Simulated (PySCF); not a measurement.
Compound: C6H4FI.
SMILES with atom numbers: `[F:1][c:2]1[cH:3][cH:4][cH:5][c:6]([I:7])[cH:8]1` (hydrogens: H9 on C3; H10 on C4; H11 on C5; H12 on C8)

Method used: PBE0-D3(BJ)/def2-SVP geometry optimisation, gas phase, def2 core potentials past Kr (PySCF).

(1) What internal coordinates does the optimisation give?

Answers

(1) 
```json
{"bond": "F1–C2", "length (bohr)": "2.514"}
{"bond": "C2–C3", "length (bohr)": "2.626"}
{"bond": "C3–C4", "length (bohr)": "2.632"}
{"bond": "C4–C5", "length (bohr)": "2.635"}
{"bond": "C5–C6", "length (bohr)": "2.637"}
{"bond": "C6–I7", "length (bohr)": "3.971"}
{"bond": "C6–C8", "length (bohr)": "2.634"}
{"bond": "C2–C8", "length (bohr)": "2.628"}
{"bond": "C3–H9", "length (bohr)": "2.062"}
{"bond": "C4–H10", "length (bohr)": "2.064"}
{"bond": "C5–H11", "length (bohr)": "2.061"}
{"bond": "C8–H12", "length (bohr)": "2.061"}
```

A selection of angles:
```json
{"angle": "F1–C2–C3", "degrees": "119.3"}
{"angle": "F1–C2–C8", "degrees": "118.6"}
{"angle": "C3–C2–C8", "degrees": "122.1"}
{"angle": "C2–C3–C4", "degrees": "118.5"}
{"angle": "C3–C4–C5", "degrees": "121.1"}
{"angle": "C4–C5–C6", "degrees": "118.9"}
{"angle": "C5–C6–I7", "degrees": "119.6"}
{"angle": "C5–C6–C8", "degrees": "121.3"}
{"angle": "I7–C6–C8", "degrees": "119.1"}
{"angle": "C2–C8–C6", "degrees": "118.2"}
```

The 8 heavy atoms lie in one plane (0.000 Å rms). The 6-membered ring C2–C3–C4–C5–C6–C8 has internal angles of 118.2° to 122.1°; it is planar, 0.00 Å rms from its mean plane, widest ring torsion 0°.

Point group: Cs (every atom within 0.08 Å of its image). Stationary, but not proved a minimum.

Timing: the PBE0-D3(BJ)/def2-SVP geometry optimisation behind this (12 atoms in its input) needed 1.7 min of wall time on one thread of Arm Neoverse V1, with a peak memory of 0.57 GiB. The host was shared with other jobs, which can slow a run.
